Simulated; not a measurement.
The numbers below are computed, except where a source is named.
Question: The lawrencium ion Lr3+, configuration [Rn] 5f14. Code: a radial shooting solver on a logarithmic mesh with Libxc functionals. Model: scalar-relativistic Kohn-Sham, r2SCAN, spin-polarised, spherical densities, finite nucleus; meta-GGA in the generalised Kohn-Sham scheme; Fermi nuclear charge, rms radius 5.95 fm (estimated from 0.836 A^(1/3) + 0.57 fm). Some entries of the table are withheld. Estimate them.

orbital,occ.,eigenvalue (eV),r(max) (bohr),<r> (bohr)
1s,2,-153933.9,0.006490,0.01142
2s,2,-30181.19,0.04014,0.04789
2p,6,-23907.16,0.03566,0.04633
3s,2,-7921.042,0.1147,0.1240
3p,6,-6218.011,0.1205,0.1311
3d,10,-4990.393,0.09926,0.1202
4s,2,-2172.897,0.2543,0.2657
4p,6,-1618.148,0.2774,(1)
4d,10,-1147.893,0.2799,0.3010
4f,14,-682.3669,0.2389,0.2898
5s,2,-528.8414,0.5156,(2)
5p,6,-350.6198,0.5795,0.6115
5d,10,-186.9752,0.6430,0.7026
6s,2,-97.9606,1.075,1.175
6p,6,-56.2382,1.313,1.480
5f,14,-37.7523,0.7609,0.9789

Answer: 
(1) 4p <r> (bohr): 0.2913
(2) 5s <r> (bohr): 0.5373

The run behind this took 0.43 s of wall time on one thread (processor not recorded).
